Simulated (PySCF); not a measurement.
PySCF job for CH5N3OSi, SMILES N#CO[SiH](N)N, PBE/def2-TZVP. Geometry optimised at PBE0-D3(BJ)/def2-SVP. This is a generated structure with no PubChem entry under its InChIKey; it may be hypothetical. The values are those of a single conformer.

```python
import numpy as np
from pyscf import gto, scf, dft, lo
from pyscf.data import radii
from pyscf.prop.polarizability import rks as pol

mol = gto.M(
    atom='''
    N     2.53679177    0.65543235    1.44297189
    C     1.78320054    0.24895079    0.65612073
    O     0.97593387   -0.19461051   -0.22527836
    Si   -0.74633156   -0.29834760   -0.01569309
    N    -1.57204367    1.18328080    0.02007353
    N    -1.13539364   -1.15221359   -1.43277639
    H    -0.89364203   -0.90854141    1.32996525
    H    -1.74066486    1.67624709    0.88862575
    H    -1.63080426    1.78829881   -0.79079652
    H    -2.09492377   -1.28487591   -1.72479898
    H    -0.50347891   -1.83657951   -1.82967314
    ''',
    basis='def2-TZVP',
    charge=0,
    spin=0,
    max_memory=1600,
    verbose=4,
)
mf = dft.RKS(mol, xc='pbe').density_fit(auxbasis='def2-universal-jkfit')
mf.grids.level = 3
mf.conv_tol = 1e-10
mf.max_cycle = 100
mf.kernel()
mf.analyze()

# [left out here: the lines that compute and print the populations, bond orders and multipoles]
```

Program output:

```
PySCF version 2.14.0

[INPUT] verbose = 4
[INPUT] num. atoms = 11
[INPUT] num. electrons = 54
[INPUT] charge = 0
[INPUT] spin (= nelec alpha-beta = 2S) = 0
[INPUT] symmetry False subgroup None
[INPUT] Mole.unit = angstrom
[INPUT] Symbol           X                Y                Z      unit          X                Y                Z       unit  Magmom
[INPUT]  1 N      2.536791770000   0.655432350000   1.442971890000 AA    4.793841680351   1.238587634680   2.726821677546 Bohr   0.0
[INPUT]  2 C      1.783200540000   0.248950790000   0.656120730000 AA    3.369760645777   0.470448811594   1.239888484350 Bohr   0.0
[INPUT]  3 O      0.975933870000  -0.194610510000  -0.225278360000 AA    1.844247729987  -0.367760564862  -0.425714402191 Bohr   0.0
[INPUT]  4 Si    -0.746331560000  -0.298347600000  -0.015693090000 AA   -1.410362246519  -0.563795253921  -0.029655642148 Bohr   0.0
[INPUT]  5 N     -1.572043670000   1.183280800000   0.020073530000 AA   -2.970731992156   2.236076640456   0.037933474053 Bohr   0.0
[INPUT]  6 N     -1.135393640000  -1.152213590000  -1.432776390000 AA   -2.145583023173  -2.177368122102  -2.707554974843 Bohr   0.0
[INPUT]  7 H     -0.893642030000  -0.908541410000   1.329965250000 AA   -1.688738690100  -1.716894437726   2.513270077689 Bohr   0.0
[INPUT]  8 H     -1.740664860000   1.676247090000   0.888625750000 AA   -3.289379860054   3.167647917199   1.679259294736 Bohr   0.0
[INPUT]  9 H     -1.630804260000   1.788298810000  -0.790796520000 AA   -3.081773414174   3.379394979786  -1.494388843059 Bohr   0.0
[INPUT] 10 H     -2.094923770000  -1.284875910000  -1.724798980000 AA   -3.958832177141  -2.428063573951  -3.259397692129 Bohr   0.0
[INPUT] 11 H     -0.503478910000  -1.836579510000  -1.829673140000 AA   -0.951437249395  -3.470632279888  -3.457581132073 Bohr   0.0

nuclear repulsion = 286.954804919509
number of shells = 88
number of NR pGTOs = 333
number of NR cGTOs = 222
basis = def2-TZVP
ecp = {}


[settings echo left out]
init E= -570.448985783739
  HOMO = -0.316677142971912  LUMO = -0.0380615845232389  gap/eV = 7.58152
cycle= 1 E= -569.63888104791  delta_E= 0.81  |g|= 0.992  |ddm|= 2.73
  HOMO = -0.15066538770169  LUMO = 0.0100752562475956  gap/eV = 4.37398
cycle= 2 E= -569.000829727025  delta_E= 0.638  |g|= 1.97  |ddm|= 2.01
  HOMO = -0.236255221743075  LUMO = -0.0135860739989041  gap/eV = 6.05914
cycle= 3 E= -569.774279075796  delta_E= -0.773  |g|= 0.509  |ddm|= 1.55
  HOMO = -0.243446563501238  LUMO = -0.0186367059343962  gap/eV = 6.11739
cycle= 4 E= -569.824674429261  delta_E= -0.0504  |g|= 0.154  |ddm|= 0.32
  HOMO = -0.250203960090955  LUMO = -0.0153287592237998  gap/eV = 6.39128
cycle= 5 E= -569.829373054438  delta_E= -0.0047  |g|= 0.0353  |ddm|= 0.12
  HOMO = -0.246469783084608  LUMO = -0.0155075071245552  gap/eV = 6.28480
cycle= 6 E= -569.829659394502  delta_E= -0.000286  |g|= 0.00717  |ddm|= 0.035
  HOMO = -0.246781600979503  LUMO = -0.0156059083854339  gap/eV = 6.29061
cycle= 7 E= -569.829668723429  delta_E= -9.33e-06  |g|= 0.00389  |ddm|= 0.00762
  HOMO = -0.246893220632551  LUMO = -0.0155964036377313  gap/eV = 6.29391
cycle= 8 E= -569.829671658321  delta_E= -2.93e-06  |g|= 0.000778  |ddm|= 0.00266
  HOMO = -0.246855644591592  LUMO = -0.0156186021926739  gap/eV = 6.29228
cycle= 9 E= -569.829671780956  delta_E= -1.23e-07  |g|= 0.000259  |ddm|= 0.000827
  HOMO = -0.246852142741727  LUMO = -0.0156115854063165  gap/eV = 6.29238
cycle= 10 E= -569.829671797218  delta_E= -1.63e-08  |g|= 4.06e-05  |ddm|= 0.000252
  HOMO = -0.246854869750831  LUMO = -0.0156124820817224  gap/eV = 6.29243
cycle= 11 E= -569.829671797506  delta_E= -2.88e-10  |g|= 1.8e-05  |ddm|= 4.51e-05
  HOMO = -0.246854484734338  LUMO = -0.0156119468955144  gap/eV = 6.29243
cycle= 12 E= -569.829671797549  delta_E= -4.34e-11  |g|= 1.11e-05  |ddm|= 1.47e-05
  HOMO = -0.246854000100441  LUMO = -0.0156119623296902  gap/eV = 6.29242
cycle= 13 E= -569.829671797573  delta_E= -2.39e-11  |g|= 1.11e-06  |ddm|= 6.62e-06
  HOMO = -0.246854094792088  LUMO = -0.0156119895942724  gap/eV = 6.29242
Extra cycle  E= -569.829671797574  delta_E= -1.36e-12  |g|= 2.3e-06  |ddm|= 1.63e-06
converged SCF energy = -569.829671797574
**** SCF Summaries ****
Total Energy =                        -569.829671797574406
Nuclear Repulsion Energy =             286.954804919509002
One-electron Energy =                -1352.690173838800092
Two-electron Energy =                  495.905697121716685
Two-electron Coulomb Energy =          553.052465349003342
DFT Exchange-Correlation Energy =      -57.146768227286650
HOMO-LUMO gap [eV] =                     6.292418188615200
**** MO energy ****
MO #1   energy= -65.4555905647733  occ= 2
MO #2   energy= -18.8198016468166  occ= 2
MO #3   energy= -13.9916544163131  occ= 2
MO #4   energy= -13.9904606014586  occ= 2
MO #5   energy= -13.9536512378293  occ= 2
MO #6   energy= -9.95073969155878  occ= 2
MO #7   energy= -5.09656110195779  occ= 2
MO #8   energy= -3.50936944441907  occ= 2
[...]
pop of  1 C 4dx2-y2       0.00013
pop of  1 C 4f-3          0.00070
pop of  1 C 4f-2          0.00200
pop of  1 C 4f-1          0.00060
pop of  1 C 4f+0          0.00064
pop of  1 C 4f+1          0.00175
pop of  1 C 4f+2          0.00128
pop of  1 C 4f+3          0.00041
pop of  2 O 1s            1.99993
pop of  2 O 2s            1.58225
pop of  2 O 3s            0.00518
pop of  2 O 4s            0.00086
pop of  2 O 5s            0.00015
pop of  2 O 2px           1.49571
pop of  2 O 2py           1.73502
pop of  2 O 2pz           1.63013
pop of  2 O 3px           0.00410
pop of  2 O 3py           0.00394
pop of  2 O 3pz           0.00291
pop of  2 O 4px           0.00178
pop of  2 O 4py           0.00049
pop of  2 O 4pz           0.00056
pop of  2 O 3dxy          0.00089
pop of  2 O 3dyz          0.00250
pop of  2 O 3dz^2         0.00246
pop of  2 O 3dxz          0.00318
pop of  2 O 3dx2-y2       0.00158
pop of  2 O 4dxy          0.00019
pop of  2 O 4dyz          0.00018
pop of  2 O 4dz^2         0.00021
pop of  2 O 4dxz          0.00025
pop of  2 O 4dx2-y2       0.00034
pop of  2 O 4f-3          0.00022
pop of  2 O 4f-2          0.00020
pop of  2 O 4f-1          0.00008
pop of  2 O 4f+0          0.00007
pop of  2 O 4f+1          0.00027
pop of  2 O 4f+2          0.00023
pop of  2 O 4f+3          0.00029
pop of  3 Si 1s           1.99998
pop of  3 Si 2s           1.99957
pop of  3 Si 3s           0.90984
pop of  3 Si 4s           0.00522
pop of  3 Si 5s           0.00046
pop of  3 Si 2px          1.99978
pop of  3 Si 2py          1.99980
pop of  3 Si 2pz          1.99980
pop of  3 Si 3px          0.51394
pop of  3 Si 3py          0.63479
pop of  3 Si 3pz          0.72464
pop of  3 Si 4px          0.00976
pop of  3 Si 4py          0.00913
pop of  3 Si 4pz          0.01047
pop of  3 Si 5px          0.00180
pop of  3 Si 5py          0.00175
pop of  3 Si 5pz          0.00133
pop of  3 Si 6px          0.00017
pop of  3 Si 6py          0.00024
pop of  3 Si 6pz          0.00018
pop of  3 Si 3dxy         0.01424
pop of  3 Si 3dyz         0.00819
pop of  3 Si 3dz^2        0.01768
pop of  3 Si 3dxz         0.00494
pop of  3 Si 3dx2-y2      0.01705
pop of  3 Si 4dxy         0.00221
pop of  3 Si 4dyz         0.00265
pop of  3 Si 4dz^2        0.00334
pop of  3 Si 4dxz         0.00169
pop of  3 Si 4dx2-y2      0.00245
pop of  3 Si 4f-3         0.00092
pop of  3 Si 4f-2         0.00019
pop of  3 Si 4f-1         0.00109
pop of  3 Si 4f+0         0.00085
pop of  3 Si 4f+1         0.00039
pop of  3 Si 4f+2         0.00029
pop of  3 Si 4f+3         0.00084
pop of  4 N 1s            1.99989
pop of  4 N 2s            1.32297
pop of  4 N 3s            0.00225
pop of  4 N 4s            0.00232
pop of  4 N 5s            0.00018
pop of  4 N 2px           1.70133
pop of  4 N 2py           1.39690
pop of  4 N 2pz           1.25024
pop of  4 N 3px           0.02017
pop of  4 N 3py           0.00378
pop of  4 N 3pz           0.00158
pop of  4 N 4px           0.00080
pop of  4 N 4py           0.00124
pop of  4 N 4pz           0.00066
pop of  4 N 3dxy          0.00196
pop of  4 N 3dyz          0.00092
pop of  4 N 3dz^2         0.00157
pop of  4 N 3dxz          0.00018
pop of  4 N 3dx2-y2       0.00158
pop of  4 N 4dxy          0.00032
pop of  4 N 4dyz          0.00019
pop of  4 N 4dz^2         0.00014
pop of  4 N 4dxz          0.00014
pop of  4 N 4dx2-y2       0.00029
pop of  4 N 4f-3          0.00039
pop of  4 N 4f-2          0.00016
pop of  4 N 4f-1          0.00090
pop of  4 N 4f+0          0.00007
pop of  4 N 4f+1          0.00014
pop of  4 N 4f+2          0.00025
pop of  4 N 4f+3          0.00049
pop of  5 N 1s            1.99989
pop of  5 N 2s            1.31683
pop of  5 N 3s            0.00203
pop of  5 N 4s            0.00198
pop of  5 N 5s            0.00012
pop of  5 N 2px           1.27430
pop of  5 N 2py           1.56378
pop of  5 N 2pz           1.52489
pop of  5 N 3px           0.00248
pop of  5 N 3py           0.01391
pop of  5 N 3pz           0.01195
pop of  5 N 4px           0.00069
pop of  5 N 4py           0.00078
pop of  5 N 4pz           0.00121
pop of  5 N 3dxy          0.00093
pop of  5 N 3dyz          0.00258
pop of  5 N 3dz^2         0.00151
pop of  5 N 3dxz          0.00042
pop of  5 N 3dx2-y2       0.00101
pop of  5 N 4dxy          0.00008
pop of  5 N 4dyz          0.00038
pop of  5 N 4dz^2         0.00023
pop of  5 N 4dxz          0.00027
pop of  5 N 4dx2-y2       0.00009
pop of  5 N 4f-3          0.00017
pop of  5 N 4f-2          0.00045
pop of  5 N 4f-1          0.00048
pop of  5 N 4f+0          0.00038
pop of  5 N 4f+1          0.00011
pop of  5 N 4f+2          0.00036
pop of  5 N 4f+3          0.00040
pop of  6 H 1s            1.11572
pop of  6 H 2s            0.00444
pop of  6 H 3s            0.00201
pop of  6 H 2px           0.00027
pop of  6 H 2py           0.00110
pop of  6 H 2pz           0.00388
pop of  7 H 1s            0.73428
pop of  7 H 2s            0.00534
pop of  7 H 3s            0.00427
pop of  7 H 2px           0.00133
pop of  7 H 2py           0.00035
pop of  7 H 2pz           0.00041
pop of  8 H 1s            0.74008
pop of  8 H 2s            0.00549
pop of  8 H 3s            0.00424
pop of  8 H 2px           0.00126
pop of  8 H 2py           0.00041
pop of  8 H 2pz           0.00038
pop of  9 H 1s            0.73668
pop of  9 H 2s            0.00519
pop of  9 H 3s            0.00419
pop of  9 H 2px           0.00054
pop of  9 H 2py           0.00082
pop of  9 H 2pz           0.00081
pop of  10 H 1s           0.73494
pop of  10 H 2s           0.00550
pop of  10 H 3s           0.00425
pop of  10 H 2px          0.00032
pop of  10 H 2py          0.00096
pop of  10 H 2pz          0.00085
 [note: PySCF takes these on meta-Lowdin orbitals]
 ** Mulliken atomic charges  **
charge of    0N =     -0.32164
charge of    1C =      0.25845
charge of    2O =     -0.47614
charge of    3Si =      1.09834
charge of    4N =     -0.71400
charge of    5N =     -0.72469
charge of    6H =     -0.12742
charge of    7H =      0.25402
charge of    8H =      0.24814
charge of    9H =      0.25176
charge of   10H =      0.25318
Dipole moment(X, Y, Z, Debye): -5.24911, -0.93834, -2.96039
Mulliken charges [-0.077  -0.0164 -0.2349  0.5077 -0.5443 -0.5651 -0.0329  0.2433  0.2396
  0.2388  0.2412] spin [0. 0. 0. 0. 0. 0. 0. 0. 0. 0. 0.]
lowdin charges [-0.0055 -0.4372  0.2369 -0.0089 -0.2078 -0.2121 -0.0269  0.1668  0.164
  0.1644  0.1663] spin [0. 0. 0. 0. 0. 0. 0. 0. 0. 0. 0.]
meta_lowdin charges [-0.3216  0.2584 -0.4761  1.0983 -0.714  -0.7247 -0.1274  0.254   0.2481
  0.2518  0.2532] spin [0. 0. 0. 0. 0. 0. 0. 0. 0. 0. 0.]
IAO charges [-0.3551  0.2925 -0.4997  1.2774 -0.8426 -0.8535 -0.1606  0.2878  0.2816
  0.2853  0.287 ] spin [0. 0. 0. 0. 0. 0. 0. 0. 0. 0. 0.]
bond order N1-C2: Mayer 3.016, Wiberg (Lowdin) 3.329
bond order N1-O3: Mayer 0.108, Wiberg (Lowdin) 0.247
bond order C2-O3: Mayer 1.245, Wiberg (Lowdin) 1.929
bond order C2-Si4: Mayer 0.036, Wiberg (Lowdin) 0.218
bond order O3-Si4: Mayer 0.892, Wiberg (Lowdin) 1.204
bond order Si4-N5: Mayer 1.295, Wiberg (Lowdin) 1.616
bond order Si4-N6: Mayer 1.233, Wiberg (Lowdin) 1.582
bond order Si4-H7: Mayer 0.930, Wiberg (Lowdin) 0.887
bond order Si4-H8: Mayer 0.026, Wiberg (Lowdin) 0.104
bond order N5-H8: Mayer 0.910, Wiberg (Lowdin) 0.943
bond order Si4-H9: Mayer 0.026, Wiberg (Lowdin) 0.103
bond order N5-H9: Mayer 0.909, Wiberg (Lowdin) 0.944
bond order Si4-H10: Mayer 0.026, Wiberg (Lowdin) 0.101
bond order N6-H10: Mayer 0.914, Wiberg (Lowdin) 0.948
bond order Si4-H11: Mayer 0.025, Wiberg (Lowdin) 0.101
bond order N6-H11: Mayer 0.911, Wiberg (Lowdin) 0.945
dipole / D [-5.2491 -0.9383 -2.9604] traceless quadrupole (Buckingham) / D A [[-9.7958 -6.8048 -7.7969]
 [-6.8048  9.8402  1.8759]
 [-7.7969  1.8759 -0.0444]]
ESP charges [-0.5168  0.3917 -0.2031  0.726  -0.9344 -0.9505 -0.0889  0.3836  0.4041
  0.4072  0.381 ]
Isotropic polarizability 59.4075355234
Polarizability anisotropy 10.0476673235
 [note: PySCF takes this from the diagonal elements only; with the off-diagonal ones (xy 3.46, xz 11.79, yz 6.49 bohr^3) the true, rotation-invariant anisotropy is much larger]
```

The run converged.

Cost: roughly 80 core-seconds.
